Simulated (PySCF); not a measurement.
Start geometry of `COCOC/C=C\Br` from GFN2-xTB (Å):
```
atom  x, y, z in Å
C1    -1.8957   -0.1312    2.0123
O2    -1.2587   -1.1937    1.3308
C3    -1.3618   -1.1077   -0.0548
O4    -0.6584   -0.0343   -0.6024
C5     0.7450   -0.1505   -0.4609
C6     1.3849    1.1268   -0.8928
C7     2.6871    1.3272   -0.9806
Br8    3.9498   -0.0189   -0.5626
H9    -1.6934   -0.2821    3.0698
H10   -2.9765   -0.1512    1.8327
H11   -1.4992    0.8373    1.6936
H12   -2.4050   -0.9582   -0.3719
H13   -0.9831   -2.0678   -0.4371
H14    1.0023   -0.3683    0.5876
H15    1.1132   -0.9930   -1.0699
H16    0.7011    1.9239   -1.1443
H17    3.1414    2.2537   -1.2872
```

Q: What comes out of this run: PBE0-D3(BJ)/def2-SVP geometry optimisation, gas phase (PySCF 2.14.0)?

A: 
```
atom  x, y, z in Å
C1    -1.744    0.102    2.137
O2    -1.234   -1.038    1.498
C3    -1.428   -1.044    0.126
O4    -0.709   -0.058   -0.539
C5     0.682   -0.248   -0.488
C6     1.349    0.915   -1.142
C7     2.660    1.096   -1.276
Br8    3.929   -0.135   -0.630
H9    -1.527    0.006    3.210
H10   -2.840    0.183    2.003
H11   -1.281    1.028    1.756
H12   -2.488   -0.861   -0.132
H13   -1.128   -2.052   -0.214
H14    1.029   -0.351    0.558
H15    0.968   -1.191   -1.000
H16    0.681    1.682   -1.549
H17    3.105    1.964   -1.765
```

The energy falls by 3.1 kJ/mol over 8 energy and gradient evaluations, the largest force component goes from 0.0137 to 2.5e-04 Eh/bohr, and the atoms move by 0.086 Å rms after alignment. The bond that changes most is C6–H16 (alkene CH carbon to vinylic hydrogen), which lengthens by 0.016 Å. Bonds longer at the end by more than 0.005 Å: 10 of 16; shorter: 5. Rotational constants go from 3425, 447.0, 429.8 to 3347, 449.6, 428.6 MHz. The orientation of the end geometry is arbitrary; only internal coordinates are fixed.

The run used 175 basis functions and 56 SCF cycles in all. Cost: about 3 min of CPU time on one thread; the machine was shared, so the figure is rough.

No PBE0-D3(BJ)/def2-SVP frequencies stand behind this structure, so it isn't proved a minimum. The numbers are those of one conformer.
